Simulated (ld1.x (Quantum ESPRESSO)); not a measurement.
Pseudopotential generation for W (Z = 74): ultrasoft, LDA (PZ), scalar-relativistic.

W (Z = 74), ultrasoft, made with ld1.x (Quantum ESPRESSO) 7.5 (LDA (PZ), scalar-relativistic). Core [Kr] 4d10, reference 4f14 5s2 5p6 5d4.5 6s1.5 6p0. Waves: 5s (bound): rcut 2.05, rcutus 2.15 bohr; 6s (bound): rcut 2.05, rcutus 2.15 bohr; 5p (bound): rcut 1.65, rcutus 1.90 bohr; 6p (bound, empty): rcut 1.65, rcutus 1.90 bohr; 5d (bound): rcut 1.75, rcutus 2.45 bohr; 5d channel at 0.05 Ry: rcut 1.75, rcutus 2.45 bohr; 4f (bound): rcut 0.65, rcutus 0.80 bohr; 4f channel at 2.95 Ry: rcut 0.65, rcutus 0.80 bohr. Local part: all-electron potential smoothed inside 1.05 bohr (lloc = -2). Core correction: none. Augmentation charge: built from norm-conserving waves at rcut, not smoothed further.

All-electron outer shells of the reference configuration (LDA (PZ), scalar-relativistic, ld1.x):

```json
{"shell": "4p", "level (eV)": "-421.94", "outermost node (bohr)": "0.24", "outermost maximum (bohr)": "0.44"}
{"shell": "4d", "level (eV)": "-237.23", "outermost node (bohr)": "0.22", "outermost maximum (bohr)": "0.45"}
{"shell": "5s", "level (eV)": "-78.29", "outermost node (bohr)": "0.53", "outermost maximum (bohr)": "0.96"}
{"shell": "5p", "level (eV)": "-42.44", "outermost node (bohr)": "0.57", "outermost maximum (bohr)": "1.09"}
{"shell": "4f", "level (eV)": "-32.44", "outermost node (bohr)": "–", "outermost maximum (bohr)": "0.43"}
{"shell": "6s", "level (eV)": "-5.63", "outermost node (bohr)": "1.28", "outermost maximum (bohr)": "2.67"}
{"shell": "5d", "level (eV)": "-4.07", "outermost node (bohr)": "0.63", "outermost maximum (bohr)": "1.50"}
{"shell": "6p", "level (eV)": "-1.35", "outermost node (bohr)": "1.54", "outermost maximum (bohr)": "3.79"}
```

Q: Does the generator finish with these settings?

A: No. ld1.x (Quantum ESPRESSO) 7.5 stopped with "run_pseudo: Errors in PS-KS equation": the pseudo-atom solver did not find the valence states with the expected number of nodes, which is the usual sign of a ghost state. Before that it printed "Warning: n=2, l=0 expected 1 nodes, found 2".

The calculation behind this lasted 0.74 s of wall time on one thread (processor not recorded).
